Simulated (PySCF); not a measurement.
C3H9F2Si2 (doublet state).
Numbering: `[CH3:1][C:2]([CH2:3][SiH2:4][F:5])[SiH2:6][F:7]` (hydrogens: H8, H9, H10 on C1; H11, H12 on C3; H13, H14 on Si4; H15, H16 on Si6)

Geometry (GFN2-xTB, Å), atoms numbered from 1 in this order:
```
atom  x, y, z in Å
C1    -0.4396   -0.9433    1.6265
C2    -0.2117    0.1987    0.6994
C3     1.1325    0.3054    0.0927
Si4    1.2284   -0.6879   -1.5473
F5     0.8175   -2.2094   -1.1921
Si6   -1.5630    1.3867    0.2904
F7    -0.9299    2.4304   -0.7740
H8     0.2151   -0.8728    2.5003
H9    -1.4696   -0.9772    1.9728
H10   -0.2045   -1.8909    1.1368
H11    1.3714    1.3419   -0.1422
H12    1.8972   -0.0805    0.7722
H13    2.5998   -0.7886   -2.0265
H14    0.2414   -0.2569   -2.5190
H15   -1.9782    2.2319    1.4099
H16   -2.7144    0.8214   -0.4122
```

The hyperfine couplings belong to this conformer and change with its torsions.

Theory: UKS B3LYP, pcH-1 on C F H Si, non-relativistic, mean-field spin-orbit, GIAO (PySCF 2.14.0). Isolated species at its GFN2-xTB geometry (one conformer only). The geometry wasn't refined by DFT: couplings that depend on bond lengths, twists or pyramidal angles can differ widely from those at the functional's own minimum. Stability of the SCF solution: not tested.

Problem. What is the g tensor, term by term?

Solution. 
```json
{"Δg (ppm)": "relativistic mass correction", "1": "-136", "2": "-136", "3": "-136"}
{"Δg (ppm)": "gauge correction", "1": "-2", "2": "18", "3": "14"}
{"Δg (ppm)": "orbital Zeeman/spin–orbit", "1": "-130", "2": "361", "3": "1030"}
{"Δg (ppm)": "total", "1": "-267", "2": "243", "3": "908"}
```

So g = 2.00205, 2.00256, 2.00323 and g_iso = 2.00261; the tensor is rhombic: the two nearest values differ by 43 % of g3 − g1. 

Problem. At 34.097 GHz, how far is the centre of the isotropic spectrum from where a free electron (g = 2.002319) resonates?

Solution. B = hν/(g μB) with μB/h = 13.99624 MHz/mT gives 1216.67 mT for the free electron and 1216.49 mT at g_iso, 0.18 mT lower.

Problem. Average each term over the three axes. Which is largest in size?

Solution. The orbital-Zeeman/spin–orbit term 420, the mass correction -136 and the gauge correction 10 ppm, for a total of 295 ppm. The orbital-Zeeman/spin–orbit term is the largest in size. The mass correction is the same along every axis, so the anisotropy comes from the other two: their spans along these axes are 20 (gauge) and 1160 ppm (orbital Zeeman/spin–orbit).

Problem. In a frozen sample, at which fields do the three g values resonate at 9.5, 34, 94 and 263 GHz (hyperfine left aside), and which band first spreads them over more than twice a line width of 0.5 mT?

Solution. 
```json
{"band": "X", "GHz": "9.5", "B(g3) mT": "338.83", "B(g2) mT": "338.94", "B(g1) mT": "339.03", "spread mT": "0.20"}
{"band": "Q", "GHz": "34.0", "B(g3) mT": "1212.65", "B(g2) mT": "1213.06", "B(g1) mT": "1213.37", "spread mT": "0.71"}
{"band": "W", "GHz": "94.0", "B(g3) mT": "3352.63", "B(g2) mT": "3353.75", "B(g1) mT": "3354.60", "spread mT": "1.97"}
{"band": "J", "GHz": "263.0", "B(g3) mT": "9380.24", "B(g2) mT": "9383.35", "B(g1) mT": "9385.75", "spread mT": "5.50"}
```

The spread grows in proportion to the frequency. W band is the first where it exceeds 1.0 mT.

The Mulliken spin populations are largest on C2 (+0.91), C1 (-0.08) and C3 (-0.06). No atom but C2 exceeds +0.15. The positive populations add up to 1.16 and the negative ones to -0.16, together 2S = 1. The angles at C2 add up to 360.0°, so it is planar.

The HOMO–LUMO gaps are 5.46 eV among the α and 6.39 eV among the β orbitals.

The PySCF run behind this (16 atoms in its input) took 70 s of wall time on one thread of AMD EPYC 7B13, with a peak memory of 0.96 GiB. The host was shared with other jobs.
